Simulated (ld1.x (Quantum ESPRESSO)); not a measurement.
## What one change does to a pseudopotential (americium, TM)

ld1.x (Quantum ESPRESSO) 7.5 input, shortened:

```
&input
   title='Am', zed=95., rel=1, dft='PZ', iswitch=3,
   config='[Rn] 5f6 6d0 7s0 7p0'
 /
 &inputp
   pseudotype=2, tm=.true., lloc=-2, rcloc=1.35,
   nlcc=.false.
 /
4
7S  1  0   0.00   0.00  2.70  2.70  0.0
7P  2  1   0.00   0.00  3.40  3.40  0.0
6D  3  2   0.00   0.00  2.90  2.90  0.0
5F  4  3   6.00   0.00  1.65  1.65  0.0
 &test
   configts(1)='5f6 6d0 7s0 7p0'
 /
```

Change: core correction a·sin(br)/r model core inside 1.96 bohr.

Cutoffs: the cutoffs (Ry, on a coarse ladder) from which the occupation-weighted sum of valence levels, in a spherical-Bessel basis at the reference potential, stays within 10 and 1 mRy of its value at 400 Ry; they do not see the model core or the augmentation charge, which bear on the density cutoff. Errors are all-electron minus pseudo energies relative to the spin-unpolarised reference configuration.

How do hardness, ghosts and transferability respond?

The potential gets neither clearly harder nor softer (110 Ry and 120 Ry → 110 Ry and 120 Ry); both files keep a bound ghost (p, s); of the 9 tests that both files solve, the error grows in 4 and shrinks in 4 by more than 15 % and 0.3 meV (median size 586.3 → 615.4 meV). A model core, the more so a compact one, raises the density cutoff, which this test does not measure.

| quantity | base | changed |
| --- | --- | --- |
| cutoff, loose | 110 Ry | 110 Ry |
| cutoff, tight | 120 Ry | 120 Ry |
| bound ghosts | s, p | s, p |
| error for 5f7 6d0 7s2 7p0, meV [ΔE -41.72 eV] | +674 | -491 |
| error for 5f7 6d0 7s1 7p0, meV [ΔE -35.07 eV] | +107 | -586 |
| error for 5f7 6d0 7s0 7p0, meV [ΔE -22.93 eV] | -454 | -652 |
| error for 5f6 6d1 7s1 7p0, meV [ΔE -31.84 eV] | +839 | -92 |
| error for 5f5 6d0 7s0 7p0, meV [ΔE 37.28 eV] | -586 | -793 |
| error for 5f7 6d0.5 7s1.5 7p0, meV [ΔE -40.35 eV] | +551 | -615 |
| error for 5f7 6d0 7s0 7p2, meV [ΔE -35.04 eV] | +201 | -403 |
| error for 5f6 6d0 7s0 7p0 (spin-polarised), meV [ΔE -4.67 eV] | +10547 | +4549 |
| error for 5f7 6d0 7s2 7p0 (spin-polarised), meV [ΔE -47.41 eV] | +11759 | +4246 |
| s: phases at 3.68 bohr within 0.05 rad from the reference energy up to (Ry; the scan ends near 5) | -1.4 | -1.4 |
| p: phases at 3.68 bohr within 0.05 rad from the reference energy up to (Ry; the scan ends near 5) | -0.7 | -0.7 |
| d: phases at 3.68 bohr within 0.05 rad from the reference energy up to (Ry; the scan ends near 5) | -0.3 | -0.3 |
| f: phases at 3.68 bohr within 0.05 rad from the reference energy up to (Ry; the scan ends near 5) | 2.2 | 2.2 |

Base: These tests converged, but a pseudo level misses the all-electron one widely, so the file describes the atom poorly there or has found another state: 5f5 6d0 7s0 7p0: empty 7p by 4.0 eV (a node warning on the way). Changed file: These tests converged, but a pseudo level misses the all-electron one widely, so the file describes the atom poorly there or has found another state: 5f5 6d0 7s0 7p0: empty 7p by 4.6 eV (a node warning on the way). A true bound ghost makes a file unfit for plane-wave use even where its test errors are small: the radial tests pick states by their node count and pass the ghost by.

The phases are scanned on a grid, which can step over a narrow ghost, so a range of agreement may be shorter than given.

Time and hardware: two timed runs behind this took 3.3 s of wall time each, on one thread (processor not recorded).
